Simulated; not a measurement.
The numbers below are computed, except where a source is named.
All-electron atom: F+ in [He] 2s2 2p4.

Level of theory: Dirac Kohn-Sham, PBE, spin-unpolarised, spherical densities, finite nucleus; open shells fill j = l - 1/2 first; Fermi nuclear charge, rms radius 2.8976 fm (a radial shooting solver on a logarithmic mesh with Libxc functionals).

Energy parts (hartree):
total: -99.03362
kinetic: 98.99964
electron-nucleus: -232.20216
Hartree: 43.87730
exchange-correlation: -9.70840

Orbitals (lengths in bohr, moments of r in powers of bohr):
orbital  occ.  eigenvalue (hartree)     <r^4>
1s1/2       2             -25.13919  0.004604
2s1/2       2              -1.74113     2.386
2p1/2       2              -1.04181     3.672
2p3/2       2              -1.03907     3.697

The highest occupied level is 2p3/2 at -28.275 eV. The density falls to 0.001 e/bohr^3 at r = 2.75 bohr. The electron density at the nucleus is 467.3 e/bohr^3. For comparison, the ionisation energy in NIST's Atomic Spectra Database is 34.971 eV (measured). In exact Kohn-Sham theory the highest level is minus the ionisation energy, but local and semilocal functionals leave it too shallow, through self-interaction and a potential that decays too fast; potentials with the right tail come closer.

Beside tabulated values, note that spin-unpolarised runs miss the spin-polarisation part of the exchange energy of open shells.

Run time: the calculation behind this took 0.06 s of wall time on one thread (processor not recorded).
